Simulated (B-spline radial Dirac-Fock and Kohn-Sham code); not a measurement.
# K-line shifts caused by a second vacancy in Mt³⁴⁺

System: the Mt³⁴⁺ ion, configuration [Xe] 4f14 5d7 (predicted ground configuration).

The run's input, task.json:

```json
{"items": [{
  "Z": 109,
  "q": 34,
  "cfg": [[1, 0, 2], [2, 0, 2], [2, 1, 6], [3, 0, 2], [3, 1, 6], [3, 2, 10], [4, 0, 2], [4, 1, 6], [4, 2, 10], [4, 3, 14], [5, 0, 2], [5, 1, 6], [5, 2, 7]],
  "A": 277,
  "rrms": 6.0196,
  "do": ["binding", "quiet", "double"]
}]}
```

Run with: `python xray_run.py task.json out`

The computed values come from a B-spline atomic structure program: Dirac-Fock energy differences between relaxed states, corrected for Breit and QED terms. Each two-hole energy is an average over J within one jj subconfiguration, not an observable level; in light atoms, where LS coupling holds, the j-resolved values are not observed lines, and for a K spectator the Kα1 hypersatellite is nearly forbidden. Correlation and solid-state effects are left out.

Lines without a spectator: Kα2 (K-L2) 142597.1 eV, Kα1 (K-L3) 151771.3 eV, Kβ3 (K-M2) 168220.6 eV, Kβ1 (K-M3) 170444.4 eV. Shifts in eV with one spectator hole (a dash: not computed, or left out as unreliable):

| spectator hole | Kα2 | Kα1 | Kβ3 | Kβ1 |
| --- | --- | --- | --- | --- |
| K (1s) | +1967.8 | +2351.5 | +2628.9 | +2723.0 |
| L2 (2p1/2) | +312.1 | +501.9 | – | +777.7 |
| L3 (2p3/2) | +118.1 | +171.6 | +369.5 | – |
| M2 (3p1/2) | – | +92.1 | +137.7 | +168.6 |
| M3 (3p3/2) | +22.38 | – | +74.5 | +83.7 |
| M5 (3d5/2) | -1.74 | +5.97 | – | – |
